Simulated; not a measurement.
Cost and result for the atomization energy of C2H7OSb, SMILES `[CH3][Sb]([CH3])[OH]` (11 atoms, 10 bonds).

Cartesian coordinates in Å:
```
C 0.400 1.569 -0.344
Sb 0.396 -0.482 -0.970
C 0.363 -1.239 1.035
O -1.575 -0.548 -1.158
H 1.317 1.791 0.204
H -0.464 1.727 0.303
H 0.332 2.228 -1.210
H 0.272 -2.325 1.027
H 1.281 -0.961 1.556
H -0.497 -0.805 1.547
H -1.826 -0.954 -1.991
```

The species carries charge 0 and has multiplicity 1. Correlated methods include outer-core shells of Sb, which these sets cover unevenly. Sb: def2 effective core potential. All single points use the PBE0-D4/def2-TZVP geometry. It is one conformer, not always the lowest. Program: an electronic-structure code. All runs use 4 threads of an Arm Neoverse V2 on a shared host. Times are those of one run each, without the atoms' runs, and a repeat can differ threefold. Electronic energies, without spin–orbit coupling; frozen cores. CCSD(T)/CBS adds CCSD(T) − MP2 in def2-TZVPP to the MP2 limit, and its time is that of the two runs behind it. T1 = 0.013. With those shells the extrapolation isn't a true limit. B3LYP takes the VWN-RPA correlation (the form of Gaussian; ORCA's B3LYP/G).

CCSD(T)/CBS is a level of theory with its own doubt, some kJ/mol a heavy atom from the limit and from the frozen cores, so smaller differences don't rank the functionals.

```csv
level,functions,wall time,atomization (kcal/mol),difference from CCSD(T)/CBS,per bond
PBE-D4/def2-TZVPP (with forces),241,2 s,932.7,10.6,1.1
PBE0-D4/def2-TZVPP,241,2.1 s,913.9,-8.2,-0.8
B3LYP-D4/def2-TZVPP (with forces),241,3.3 s,919.2,-2.9,-0.3
r2SCAN-D4/def2-TZVPP (with forces),241,3.8 s,916.2,-5.9,-0.6
B2PLYP/def2-TZVPP,241,4.2 s,907.1,-15.0,-1.5
ωB97X-V/def2-TZVPP,241,6 s,920.7,-1.4,-0.1
ωB97M-V/def2-TZVPP (with forces),241,9 s,917.1,-5.0,-0.5
MP2/def2-QZVPP,463,16 s,916.8,-5.3,-0.5
CCSD(T)/def2-TZVPP,241,2.6 min,894.5,-27.6,-2.8
CCSD(T)/CBS(def2),–,2.9 min,922.1,0.0,0.0
```

From PBE to PBE0 (25 % exact exchange), in def2-TZVPP and without D4, the atomization energy moves by −18.0 kcal/mol: exact exchange takes away binding that semilocal exchange gives to molecules. In def2-TZVPP, CCSD(T) changes the Hartree–Fock value by +246.4 kcal/mol (the triples alone add +13.9 kcal/mol) and MP2 changes it by +252.0 kcal/mol; breaking electron pairs costs correlation energy, which Hartree–Fock lacks. The D4 term adds +8.4 kcal/mol with B3LYP and +4.4 kcal/mol with PBE0; it sums over pairs of atoms, weighted by their polarisabilities, and B3LYP, whose exchange is more repulsive, gets the larger term.
